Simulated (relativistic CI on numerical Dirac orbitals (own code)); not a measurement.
## Inner-shell lines of Ac LXX

Calculated at this level of theory: Dirac-Coulomb-Breit CI, orbitals from a KLI potential per configuration, QED by a radiative potential, unscaled Slater integrals (own radial code, finite nucleus).

Configurations in the expansion (outside the closed core 2s2 2p6 3s2 3p6): 1s2 3d2, 1s 3d2 4p. Levels of other configurations are missing.

The table holds the strongest lines. The upper levels have an inner-shell vacancy. Auger decay, open to those above the ionisation limit, is not computed, and radiative decays to configurations outside the model are missing too. Absolute energies can be off by a few tenths of a per cent, so close lines can change order. LS names give the leading component, which can be well under half, for lower levels too. Brackets number the levels in order of energy.

| E (eV) | Upper | Lower | A (s⁻¹) | gA (s⁻¹) |
| --- | --- | --- | --- | --- |
| 107327.5 | 1s 3d2 4p 3G°_3 [10] | 1s2 3d2 3F_2 [1] | 1.71e+15 | 1.20e+16 |
| 107335.5 | 1s 3d2 4p 3F°_2 [11] | 1s2 3d2 3F_2 [1] | 1.71e+15 | 8.53e+15 |
| 107337.9 | 1s 3d2 4p 3G°_5 [20] | 1s2 3d2 1G_4 [5] | 1.68e+15 | 1.85e+16 |
| 107339.2 | 1s 3d2 4p 5G°_4 [16] | 1s2 3d2 3F_3 [3] | 1.68e+15 | 1.51e+16 |
| 107342.4 | 1s 3d2 4p 3F°_3 [17] | 1s2 3d2 3F_3 [3] | 1.52e+15 | 1.06e+16 |
| 107342.5 | 1s 3d2 4p 3D°_3 [22] | 1s2 3d2 3P_2 [4] | 1.61e+15 | 1.12e+16 |
| 107343.8 | 1s 3d2 4p 3F°_4 [25] | 1s2 3d2 1G_4 [5] | 1.58e+15 | 1.43e+16 |
| 107345.5 | 1s 3d2 4p 5D°_2 [28] | 1s2 3d2 3P_1 [6] | 1.47e+15 | 7.35e+15 |
| 107346.4 | 1s 3d2 4p 3D°_2 [18] | 1s2 3d2 3F_3 [3] | 1.58e+15 | 7.90e+15 |
| 107349.5 | 1s 3d2 4p 3G°_3 [29] | 1s2 3d2 1G_4 [5] | 1.64e+15 | 1.15e+16 |
| 107351.0 | 1s 3d2 4p 3G°_5 [42] | 1s2 3d2 3F_4 [7] | 1.69e+15 | 1.86e+16 |
| 107351.9 | 1s 3d2 4p 5D°_4 [43] | 1s2 3d2 3F_4 [7] | 1.49e+15 | 1.34e+16 |
| 107352.1 | 1s 3d2 4p 3D°_3 [46] | 1s2 3d2 1D_2 [8] | 1.72e+15 | 1.20e+16 |
| 107352.9 | 1s 3d2 4p 3P°_2 [47] | 1s2 3d2 1D_2 [8] | 1.57e+15 | 7.87e+15 |
| 107354.9 | 1s 3d2 4p 3D°_3 [44] | 1s2 3d2 3F_4 [7] | 1.69e+15 | 1.18e+16 |
| 107672.2 | 1s 3d2 4p 3P°_1 [41] | 1s2 3d2 3P_0 [2] | 3.73e+15 | 1.12e+16 |
| 107672.3 | 1s 3d2 4p 3F°_2 [38] | 1s2 3d2 3F_2 [1] | 2.74e+15 | 1.37e+16 |
| 107674.1 | 1s 3d2 4p 3G°_3 [39] | 1s2 3d2 3F_2 [1] | 3.29e+15 | 2.30e+16 |
| 107678.0 | 1s 3d2 4p 3D°_3 [68] | 1s2 3d2 3P_2 [4] | 2.88e+15 | 2.01e+16 |
| 107679.1 | 1s 3d2 4p 3D°_2 [75] | 1s2 3d2 3P_1 [6] | 3.30e+15 | 1.65e+16 |
| 107679.4 | 1s 3d2 4p 3D°_2 [57] | 1s2 3d2 3F_3 [3] | 3.12e+15 | 1.56e+16 |
| 107679.5 | 1s 3d2 4p 3G°_4 [58] | 1s2 3d2 3F_3 [3] | 2.82e+15 | 2.54e+16 |
| 107679.6 | 1s 3d2 4p 1G°_4 [74] | 1s2 3d2 1G_4 [5] | 2.69e+15 | 2.42e+16 |
| 107679.6 | 1s 3d2 4p 1D°_2 [70] | 1s2 3d2 3P_2 [4] | 2.00e+15 | 9.98e+15 |
| 107679.8 | 1s 3d2 4p 3F°_3 [59] | 1s2 3d2 3F_3 [3] | 3.07e+15 | 2.15e+16 |
| 107682.9 | 1s 3d2 4p 1H°_5 [77] | 1s2 3d2 1G_4 [5] | 3.32e+15 | 3.65e+16 |
| 107683.2 | 1s 3d2 4p 1F°_3 [78] | 1s2 3d2 1G_4 [5] | 3.11e+15 | 2.18e+16 |
| 107684.3 | 1s 3d2 4p 3P°_1 [80] | 1s2 3d2 3P_1 [6] | 2.32e+15 | 6.97e+15 |
| 107687.4 | 1s 3d2 4p 3F°_4 [86] | 1s2 3d2 3F_4 [7] | 3.71e+15 | 3.34e+16 |
| 107688.1 | 1s 3d2 4p 3D°_3 [95] | 1s2 3d2 1D_2 [8] | 3.41e+15 | 2.39e+16 |
| 107688.2 | 1s 3d2 4p 3G°_5 [87] | 1s2 3d2 3F_4 [7] | 3.50e+15 | 3.85e+16 |
| 107689.5 | 1s 3d2 4p 1P°_1 [99] | 1s2 3d2 1S_0 [9] | 3.75e+15 | 1.13e+16 |
| 107690.1 | 1s 3d2 4p 3D°_3 [89] | 1s2 3d2 3F_4 [7] | 2.43e+15 | 1.70e+16 |
| 107691.2 | 1s 3d2 4p 1P°_1 [96] | 1s2 3d2 1D_2 [8] | 2.59e+15 | 7.78e+15 |
| 107691.5 | 1s 3d2 4p 1D°_2 [97] | 1s2 3d2 1D_2 [8] | 3.26e+15 | 1.63e+16 |

Run time: the run behind this took 0.26 s of wall time on one thread (processor not recorded).
